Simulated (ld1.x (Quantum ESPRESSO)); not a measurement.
Results of a calculation; reference values are marked as such.
# Hardness and transferability of assorted potentials

Generated with ld1.x 7.5 (TM, RRKJ, ultrasoft, PAW), atompaw 4.2 or ONCVPSP 4.0.1. The cutoff is in Ry: for ld1.x and atompaw files where the sum of valence levels is converged to 10 mRy in a Bessel basis, for ONCV files where the hardest occupied wave has 1 mHa per electron of residual kinetic energy. The error is the largest all-electron minus pseudo excitation energy over each file’s own four to seven test configurations (ionisations up to +4, promotions, holes and added fractions of an electron), all of which were solved. The labels leave out finer settings (local radius, basis sizes, second energies), which also bear on the numbers. Spin-polarised tests are not counted. The rows are a selection from randomly drawn settings: files with unsolved tests, undetermined cutoffs or missed reference levels are left out.

A true bound ghost makes a file unfit for plane-wave use even where its test errors are small: the radial tests pick states by their node count and pass the ghost by.

| element | potential | cutoff (Ry) | largest error (meV) | bound ghosts |
| --- | --- | --- | --- | --- |
| Be | TM, PBE, scalar-relativistic, rc 2.20/2.38 (sp), local s, core correction no, reference 2s1 2p1 | 10 | +30 | none |
| B | TM, PBEsol, scalar-relativistic, rc 1.25/2.95/3.00 (spd), local d, core correction yes, reference 2s2 2p0.5 | 21 | +145 | none |
| C | TM, PBE, non-relativistic, rc 1.10/1.30/1.15 (spd), local d, core correction yes, reference 2s2 2p1.75 | 50 | +75 | none |

(1) Fill in the row for Ba: TM, PBE, scalar-relativistic, rc 3.40/3.60/4.20 (spd), local s, core correction yes, reference 5d0 6s1 6p0.

(2) Fill in the row for At: TM semilocal, LDA (PZ), scalar-relativistic, rc 1.45/1.55/1.55 (spd), local d, core correction yes, reference 5d10 6s1.75 6p5.25.

## Answers

(1) cutoff 6 Ry, largest error -13 meV, bound ghosts: p.

(2) cutoff 120 Ry, largest error +239 meV, bound ghosts: none.

Timing: 5 timed runs behind this needed 0.45 to 1.7 s of wall time each (median 0.73 s), on one thread (processor not recorded).
